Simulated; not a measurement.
Sn II, 49 electrons, occupied as [Kr] 4d9.5 5s2 5p1.5 (fractional occupations, a model configuration).

Method: Dirac Kohn-Sham, XLYP, spin-unpolarised, spherical densities, point nucleus; open shells are shared between the two j in proportion to 2j + 1; computed with a radial shooting solver on a logarithmic mesh with Libxc functionals.

Energy parts (hartree):
part                        energy
total                  -6179.48015
kinetic                 6507.47859
electron-nucleus      -14978.99981
Hartree                 2458.04195
exchange-correlation    -166.00088

Orbitals (lengths in bohr, moments of r in powers of bohr; <r^-3> diverges for s and p1/2):
orbital,occ.,eigenvalue (hartree),<r^2>,<r^4>,<r^-3>,<r>
1s1/2,2,-1066.259,0.001142,3.404e-06,-,0.02905
2s1/2,2,-161.2979,0.01851,0.0005910,-,0.1251
2p1/2,2,-150.7023,0.01376,0.0003810,-,0.1058
2p3/2,4,-142.2212,0.01506,0.0004478,4303,0.1112
3s1/2,2,-31.47314,0.1316,0.02648,-,0.3391
3p1/2,2,-27.17001,0.1265,0.02569,-,0.3299
3p3/2,4,-25.62148,0.1351,0.02916,800.8,0.3411
3d3/2,4,-18.01496,0.1160,0.02492,125.8,0.3125
3d5/2,6,-17.69524,0.1185,0.02593,117.4,0.3161
4s1/2,2,-5.33735,0.7545,0.8473,-,0.8165
4p1/2,2,-3.90289,0.8498,1.118,-,0.8624
4p3/2,4,-3.62146,0.9088,1.281,145.5,0.8918
4d3/2,3.8,-1.37107,1.365,3.386,15.93,1.074
4d5/2,5.7,-1.33160,1.401,3.574,14.70,1.087
5s1/2,2,-0.69629,5.755,51.29,-,2.254
5p1/2,0.5,-0.42064,8.660,121.9,-,2.749
5p3/2,1,-0.39752,9.341,141.4,11.88,2.856

The highest occupied level is 5p3/2 at -10.817 eV. The density falls to 0.001 e/bohr^3 at r = 4.30 bohr.

Timing: the calculation behind this took 0.19 s of wall time on one thread (processor not recorded).
